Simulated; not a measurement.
Consider the cleavage of the Si–Al bond: `[CH3][Al]([Cl])[SiH](O)F` + `N[SiH](O)Cl` → `O[Si@H](F)N[Si@H](O)Cl` + `[CH3][AlH][Cl]`.

Gas-phase electronic energies from the program, PBE0-D4/def2-TZVP geometries. CBS: MP2 limit from def2 TZ/QZ plus the TZ coupled-cluster correction, frozen cores. Functionals use def2-TZVPP. One conformer a species, not always the lowest.

`[CH3][Al]([Cl])[SiH](O)F`:

Cartesian coordinates in Å:
```
C 0.478 1.897 -0.750
Al 0.652 0.508 0.599
Cl 1.740 0.950 2.351
Si -0.345 -1.753 0.499
O -1.891 -1.757 -0.062
F 0.585 -2.619 -0.491
H 1.326 2.585 -0.730
H -0.425 2.489 -0.562
H 0.389 1.483 -1.759
H -0.422 -2.499 1.778
H -2.087 -1.284 -0.872
```

`N[SiH](O)Cl`:

Cartesian coordinates in Å:
```
N -1.192 0.129 -0.135
Si 0.472 0.255 0.186
O 1.129 -1.211 0.471
Cl 1.253 1.159 -1.489
H -1.643 0.767 -0.769
H -1.831 -0.252 0.544
H 0.881 1.056 1.354
H 0.930 -1.904 -0.162
```

`O[Si@H](F)N[Si@H](O)Cl`:

Cartesian coordinates in Å:
```
O -0.469 -1.275 1.287
Si 0.351 0.142 1.429
F -0.602 1.141 2.228
N 0.711 0.655 -0.148
Si -0.130 0.376 -1.628
O -1.350 -0.657 -1.357
Cl 1.243 -0.348 -2.978
H -1.027 -1.537 2.023
H 1.582 0.033 2.234
H 1.601 1.126 -0.244
H -0.679 1.595 -2.243
H -1.230 -1.251 -0.605
```

`[CH3][AlH][Cl]`:

Z-matrix (Å, degrees):
```
C
Al 1 1.938
H 1 1.091 2 112.6
H 1 1.095 2 110.5 3 121.1
H 1 1.095 2 110.6 3 -121.2
Cl 2 2.105 1 119.4 3 0.3
H 2 1.579 1 124.6 3 -179.6
```

| level | ΔE (kJ/mol) |
| --- | --- |
| r2SCAN-D4 | -103.3 |
| PBE | -78.0 |
| r2SCAN | -102.1 |
| HF/def2-TZVPP | -114.6 |

**Question.** What does CCSD(T)/CBS give? (Best estimate.)

**Answer.** The program gave: -105.3 kJ/mol. The listed levels differ from it by 2.0, 27.3, 3.2, -9.3 kJ/mol.

Largest T1 diagnostic among the species: 0.011.

The D4 term adds −7.7 kJ/mol with B3LYP and −4.0 kJ/mol with PBE0; it sums over pairs of atoms, weighted by their polarisabilities, and B3LYP, whose exchange is more repulsive, gets the larger term. From PBE to PBE0 (25 % exact exchange), in def2-TZVPP and without D4, ΔE moves by −10.7 kJ/mol.

B3LYP here is the variant with VWN-RPA as its local correlation; programs differ in this.

CCSD(T)/CBS has its own doubt, a few kJ/mol and more with outer-core shells, so smaller differences from it don't rank the levels.

Wall times of runs on species here (7 to 12 atoms): PBE0-D4/def2-TZVPP single point (4 runs), 2.3 to 6.5 s each on 2 to 4 threads, plus one NVIDIA H100 GPU for one of the runs; r2SCAN-D4/def2-TZVPP single point (4 runs), 3.2 to 9.5 s each on 2 to 4 threads, plus one NVIDIA H100 GPU for one of the runs; PBE0-D4/def2-TZVP relaxation (4 runs), 8 s to 2.3 min each on 2 to 4 threads, plus one NVIDIA H100 GPU for one of the runs; PBE0-D4/def2-TZVP vibrational analysis (2 runs), 58 s to 2.2 min each on 2 threads. They ran on AMD EPYC 7R13 or Intel Xeon 6975P-C (where recorded). Some hosts and some GPUs were shared, so the times are rough. The program was a development build.
